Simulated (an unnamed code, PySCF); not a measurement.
CHF₂NOSi, SMILES O=C=N[SiH](F)F. Atoms are numbered in the order given.

```xyz
7

Si    -0.9270     0.0194     0.3069
F     -1.4540    -1.3896    -0.2623
F     -1.5269     1.1706    -0.6427
N      0.7648     0.0526     0.2060
C      1.9615     0.0695     0.0918
O      3.1234     0.0875    -0.0086
H     -1.4011     0.2101     1.6813
```

Coordinates come from a B3LYP-D3(BJ)/def2-SVP optimisation. This is a generated structure with no PubChem entry under its InChIKey; it may be hypothetical. The values are those of a single conformer.

Two levels are set side by side: PBE-D3(BJ)/def2-SVP (unnamed code) and B3LYP-D3(BJ)/def2-SVP (unnamed code). Each level has its own optimised geometry; the coordinates shown are those of the second. Frequencies come from the Hessian of PySCF at each geometry. Differences are taken from unrounded values.

```tsv
quantity	B3LYP-D3(BJ)	PBE-D3(BJ)	PBE-D3(BJ) minus B3LYP-D3(BJ)
mean bond length (Å)	1.458	1.469	0.011
bond Si1–F2 (Å)	1.608	1.620	0.012
bond Si1–F3 (Å)	1.608	1.620	0.012
bond Si1–N4 (Å)	1.695	1.704	0.008
bond N4–C5 (Å)	1.202	1.212	0.010
bond C5–O6 (Å)	1.166	1.177	0.011
bond Si1–H7 (Å)	1.466	1.481	0.014
highest harmonic wavenumber (cm⁻¹)	2463	2418	-44
mean harmonic wavenumber (cm⁻¹)	860	831	-29
zero-point energy (kcal/mol)	18.43	17.81	-0.62
```

Exact exchange shortens and stiffens bonds; PBE has none. Differences between two approximate levels are no errors against the true value.
